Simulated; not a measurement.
## A rate constant, worked out

An elementary step of CH$_{4}$BBrFN, closed shell (CH₄BBrFN ([CH3][NH][B]([F])[Br]) → CH₃BFN ([CH3][N][B][F]) + HBr; B–Br, N–H broken or loosened, Br–H formed or tightened). The start structure is the reactant molecule, and the electronic barrier above it is 3.096 eV by CCSD(T) at an estimated basis limit (MP2 extrapolated from triple and quadruple zeta, plus CCSD(T) − MP2 in triple zeta). Computed with an electronic-structure code (basis: def2-TZVPP and def2-QZVPP); correlated methods freeze the cores. Filled d shells of the heavier atoms are correlated. The def2 sets are not built for correlating such inner shells, so the correlated values are less sure here. Extrapolation: Hartree–Fock as exp(−7.88 √X), correlation as X^−2.97. Harmonic wavenumbers at PBE0-D4/def2-TZVP, in cm⁻¹:

Start: 131, 150, 189, 300, 344, 560, 619, 690, 1028, 1110, 1147, 1199, 1397, 1461, 1491, 1499, 1581, 3045, 3102, 3158, 3656.

Saddle: 921i, 73, 84, 146, 155, 389, 432, 476, 784, 823, 1120, 1150, 1236, 1365, 1457, 1488, 1499, 2059, 3059, 3132, 3143.

Task: Work out the transition-state-theory rate constant at 900 K from these numbers alone (harmonic vibrations; rotation, path degeneracy and anharmonicity left out), and the Wigner tunnelling factor. Use 1 cm⁻¹ = 1.2398 × 10⁻⁴ eV and k_B = 8.617 × 10⁻⁵ eV/K.

Result: Zero-point energies, half the sums: start 27857/2 cm⁻¹ = 1.7269 eV; saddle, real modes only, 24070/2 cm⁻¹ = 1.4921 eV.
Barrier with zero-point energy: 3.096 + 1.4921 − 1.7269 = 2.8612 eV.
k_BT = 0.07756 eV, so the barrier is 36.89 k_BT.
Vibrational partition functions from the zero-point level, ln q = −Σ ln(1 − exp(−hν/k_BT)): start 9.023, saddle 11.089.
k = (k_BT/h) exp(ln q‡ − ln q) exp(−E0/k_BT), with log₁₀(k_BT/h in s⁻¹) = 13.27: log₁₀ k = 13.27 + (2.066 − 36.89)/2.3026 = -1.85, so k ≈ 1 × 10^(-2) s⁻¹.
Wigner factor: 1 + (hν‡/k_BT)²/24 = 1 + (1.47)²/24 = 1.09. A change of 1 kcal/mol (0.043 eV) in the barrier would change k by a factor of 1.7 at this temperature.

T1 diagnostic: at most 0.012.

Labels in which every atom is bracketed show which atoms are joined, not bond orders.

For scale, one of the runs: CCSD(T)/def2-TZVPP, 228 basis functions, launched by `dft run in.yaml --threads 8 --pin off --events-out ev --progress --plain --max-ram 19148MiB`. Time: 47 s of wall clock on 8 CPU threads of an Intel Xeon Platinum 8488C; the host was shared. Peak host memory: 4.3 GiB.
